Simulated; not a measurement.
Nudged elastic band run: H2C18S

input.yaml

```yaml
crystal:
  lattice:
    - [7.398, 0.0, 0.0]
    - [-3.699, 6.406856, 0.0]
    - [0.0, 0.0, 11.0]
  atoms:
    - { symbol: C, position: [-0.01692918, -0.00532061, 0.07558988] }
    - { symbol: C, position: [0.20606134, 0.1061585, 0.07566054] }
    - { symbol: C, position: [-0.01529652, 0.32745138, 0.0745273] }
    - { symbol: C, position: [0.204413, 0.43729741, 0.07439102] }
    - { symbol: C, position: [-0.01750649, 0.65914729, 0.07538603] }
    - { symbol: C, position: [0.20658408, 0.7711996, 0.07544958] }
    - { symbol: C, position: [0.31813372, -0.00581212, 0.07576093] }
    - { symbol: C, position: [0.53781369, 0.10402648, 0.07555234] }
    - { symbol: C, position: [0.31596339, 0.32588018, 0.07518546] }
    - { symbol: C, position: [0.54000872, 0.43787126, 0.07543169] }
    - { symbol: C, position: [0.31649674, 0.66132673, 0.07491876] }
    - { symbol: C, position: [0.53948745, 0.77285929, 0.07533301] }
    - { symbol: C, position: [0.64927899, -0.00745389, 0.07543969] }
    - { symbol: C, position: [0.8732495, 0.10454344, 0.07517872] }
    - { symbol: C, position: [0.64978489, 0.32801152, 0.07540496] }
    - { symbol: C, position: [0.87268463, 0.4394474, 0.0750092] }
    - { symbol: C, position: [0.65144588, 0.66081083, 0.07547016] }
    - { symbol: C, position: [0.87109311, 0.77063866, 0.07566186] }
    - { symbol: S, position: [1.11109994, 0.46377803, 0.40758376] }
    - { symbol: H, position: [1.16466477, 0.35325608, 0.33275998] }
    - { symbol: H, position: [1.16013766, 0.61177366, 0.32157792] }
basis:
  ecutwfc: 420.0
kpoints:
  mp_grid: { grid: [2, 2, 1] }
hamiltonian:
  xc: pbe
  dispersion: d3bj
  pseudopotentials: { kind: paw, paw: { folder: soft_1 } }
scf:
  occupations: { method: fermi_dirac, width: 0.02 }
  lower_state_search: "off"
neb:
  images: 5
  f_tol: 0.05
  initial_path: idpp
  max_iterations: 51
  optimiser: lbfgs
  final_atoms:
    - { symbol: C, position: [-0.0055515, 0.0249958, 0.07143462] }
    - { symbol: C, position: [0.21919279, 0.13735454, 0.07151037] }
    - { symbol: C, position: [-0.00332402, 0.35972402, 0.07168442] }
    - { symbol: C, position: [0.21684611, 0.46978113, 0.0718719] }
    - { symbol: C, position: [-0.00415948, 0.69073719, 0.07214617] }
    - { symbol: C, position: [0.21772718, 0.80172073, 0.07214247] }
    - { symbol: C, position: [0.33008993, 0.02644212, 0.07194773] }
    - { symbol: C, position: [0.55012557, 0.1364783, 0.07207263] }
    - { symbol: C, position: [0.32921766, 0.3573848, 0.07168217] }
    - { symbol: C, position: [0.55103155, 0.46832078, 0.07209827] }
    - { symbol: C, position: [0.32776624, 0.69168503, 0.07222208] }
    - { symbol: C, position: [0.55245774, 0.80402724, 0.07216547] }
    - { symbol: C, position: [0.66244975, 0.02410959, 0.07192612] }
    - { symbol: C, position: [0.88430598, 0.13499627, 0.07141633] }
    - { symbol: C, position: [0.6610393, 0.35828583, 0.0721253] }
    - { symbol: C, position: [0.88571594, 0.47065883, 0.07208245] }
    - { symbol: C, position: [0.66337232, 0.69305069, 0.07220209] }
    - { symbol: C, position: [0.88347532, 0.80309752, 0.07203438] }
    - { symbol: S, position: [1.06918328, 0.20486465, 0.40565327] }
    - { symbol: H, position: [0.96760062, 0.04673906, 0.3257561] }
    - { symbol: H, position: [1.11052698, 0.34789615, 0.31746202] }
  order_check: true
```

Launched with:

```bash
$ dft run input.yaml --threads 1 --pin off --max-ram 3072MiB --backend cpu --events-out ev --progress --plain --runs-dir out
```

Output, in part (warnings, iteration lines):

```
NEB end point (image 0): max|allowed force component| = 2.915e-2 eV/Å (the criterion of neb.relax_end_points is 1.000e-2)
NEB end point (image 6): max|allowed force component| = 2.667e-2 eV/Å (the criterion of neb.relax_end_points is 1.000e-2)
NEB iter   1: max|band force component| = 9.178e-1 eV/Å  barrier→ = 0.0435 eV  barrier← = 0.0444 eV  Δτ_max = 0.0146 Å  (76 SCF iters)
NEB iter   2: max|band force component| = 3.244e-1 eV/Å  barrier→ = 0.0252 eV  barrier← = 0.0262 eV  CI = image 3  Δτ_max = 0.0049 Å  (30 SCF iters)
NEB iter   3: max|band force component| = 1.801e-1 eV/Å  barrier→ = 0.0216 eV  barrier← = 0.0225 eV  CI = image 3  Δτ_max = 0.0128 Å  (28 SCF iters)
NEB iter   4: max|band force component| = 2.517e-1 eV/Å  barrier→ = 0.0154 eV  barrier← = 0.0164 eV  CI = image 3  Δτ_max = 0.0040 Å  (32 SCF iters)
NEB iter   5: max|band force component| = 1.442e-1 eV/Å  barrier→ = 0.0133 eV  barrier← = 0.0143 eV  CI = image 3  Δτ_max = 0.0072 Å  (27 SCF iters)
NEB iter   6: max|band force component| = 1.392e-1 eV/Å  barrier→ = 0.0114 eV  barrier← = 0.0124 eV  CI = image 3  Δτ_max = 0.0085 Å  (30 SCF iters)
NEB iter   7: max|band force component| = 1.558e-1 eV/Å  barrier→ = 0.0098 eV  barrier← = 0.0108 eV  CI = image 3  Δτ_max = 0.0024 Å  (30 SCF iters)
NEB iter   8: max|band force component| = 5.582e-2 eV/Å  barrier→ = 0.0089 eV  barrier← = 0.0099 eV  CI = image 3  Δτ_max = 0.0011 Å  (26 SCF iters)
NEB iter   9: max|band force component| = 4.168e-2 eV/Å  barrier→ = 0.0087 eV  barrier← = 0.0096 eV  CI = image 3  Δτ_max = 0.1999 Å  (20 SCF iters)
NEB iter  10: max|band force component| = 3.387e-1 eV/Å  barrier→ = 0.0071 eV  barrier← = 0.0080 eV  CI = image 2  Δτ_max = 0.1995 Å  (8 SCF iters)
NEB iter  11: max|band force component| = 3.703e-2 eV/Å  barrier→ = 0.0026 eV  barrier← = 0.0036 eV  CI = image 2  CI's point: of a kind that is not told: the force calls were inconclusive, a negative curvature could not be distinguished from the path's own, the only one lies far off the path, or fixed occupations may fill a level only in part  Δτ_max = 0.0000 Å  (385 SCF iters)
```

The forces met the threshold. The band force fell under the threshold earlier too, but the program's further tests of the path sent the band on. The top lies less than 8 meV above the higher end, about what the thresholds resolve: that end is a shoulder or a very shallow well. By the program's own check the climbing image is of a kind that is not told: the force calls were inconclusive, a negative curvature could not be distinguished from the path's own, the only one lies far off the path, or fixed occupations may fill a level only in part (lowest curvatures found: -0.01 and 0.05 eV/Å²). Limits of this set-up: coarse k mesh, slab without dipole correction.

Final band:

```csv
image,path coordinate (Å),energy (eV)
0,0.00,0.000
1,0.65,0.001
2,1.31,0.003
3,1.82,0.002
4,2.34,0.002
5,2.85,0.000
6,3.37,-0.001
```

The run took 10 min on 1 thread of Arm Neoverse V2, with other jobs on the host, peak memory 0.94 GiB.
